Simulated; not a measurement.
Reactions of `CB(F)F`.

Gas-phase electronic energies from the program, PBE0-D4/def2-TZVP geometries. CCSD(T)/CBS adds triple-zeta CCSD(T) − MP2 to the extrapolated MP2 energy (def2 sets, frozen cores). This one scheme is used for every species. DFT in def2-TZVPP. For Ge, Se outer-core shells are correlated without core-valence functions, which leaves a few kJ/mol of doubt a bond. Scalar relativity is left out up to krypton. Each species was taken in one conformer, which may not be the lowest.

```
                                                                   reaction  CCSD(T)/CBS(def2) (kJ/mol)
                              `CB(F)F` + `N#CC1CC1` → `FB(F)C1CC1` + `CC#N`                          -7
                                      `CB(F)F` + `BNC` → `BN(C)B(C)F` + H–F                           ?
                                       `CB(F)F` + H₂Se → `FB(F)[SeH]` + CH₄                         -44
                                        `CB(F)F` + `C=N` → `C=NB(F)F` + CH₄                         -52
`CB(F)F` + `[NH2][Ge]([NH2])([F])[F]` → `CB(N)F` + `[NH2][Ge]([F])([F])[F]`                           3
                                    `CB(F)F` + `N=C=O` → `O=C=NB(F)F` + CH₄                           ?
                                        `CB(F)F` + `CCO` → `CCOB(F)F` + CH₄                        -125
```

Q: Fill in the missing values. (Best estimate.)

A: the program gave: `CB(F)F` + `BNC` → `BN(C)B(C)F` + H–F: +65.3 kJ/mol; `CB(F)F` + `N=C=O` → `O=C=NB(F)F` + CH₄: -85.1 kJ/mol.

Largest T1 diagnostic: 0.018, for `N=C=O`.

Wall times of runs on species here (2 to 14 atoms): PBE0-D4/def2-TZVPP single point (19 runs), 0.15 to 4.5 s each; PBE0-D4/def2-TZVP vibrational analysis (19 runs), 1.2 s to 4.3 min each. They ran on 2 to 4 threads of various AMD EPYC, Arm Neoverse and Intel Xeon processors (where recorded). Some hosts were shared, so the times are rough. The program was a development build.
